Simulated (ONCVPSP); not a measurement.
## How hard is this lithium ONCV potential?

```
Element                 : Li
Generator               : ONCVPSP 4.0.1
Type                    : optimised norm-conserving Vanderbilt (ONCV)
Functional              : PBEsol
Relativity              : scalar-relativistic
Frozen core             : [He]
Valence charge          : 1
Reference configuration : 2s1
Partial waves           : 2s: rc 2.45 bohr, ncon 4, nbas 7, qcut 2.2 1/bohr, 1 projector; p scattering state at 0.04 Ha: rc 1.90 bohr, ncon 5, nbas 9, qcut 3.7 1/bohr, 2 projectors, debl 3.1 Ha
Local potential         : polynomial inside 1.85 bohr (lpopt 5, dvloc0 0 Ha)
Core correction         : none
```

Question: For each optimised wave give the share of its norm inside rc, the residual kinetic energy above qcut (Ha) and the cutoffs (Ha) for errors of 10, 1, 0.1 and 0.01 mHa per electron.

Answer:

```tsv
wave	norm inside rc	residual KE	10 mHa	1 mHa	0.1 mHa	0.01 mHa
2s	0.183	6.2e-04	0.4	2.1	7.0	17.3
p projector 1	0.163	5.3e-04	2.5	5.9	14.9	50.7
p projector 2	0.201	5.4e-02	9.2	23.6	69.5	85.9
```

The occupied waves need 2.1 Ha and 7.0 Ha for 1 and 0.1 mHa. The cutoffs count occupied waves only; projector 2 of the p channel, the hardest unoccupied one, needs 24 Ha at the loose tolerance. Note: ghosts flagged at negative energy: s at -37.4 eV; no localised positive-energy state flagged. A true bound ghost makes a file unfit for plane-wave use. 1 of 2 tests not solved or not reliable.

Cost: the ONCVPSP run behind this took 1.9 s of wall time on one thread (processor not recorded).
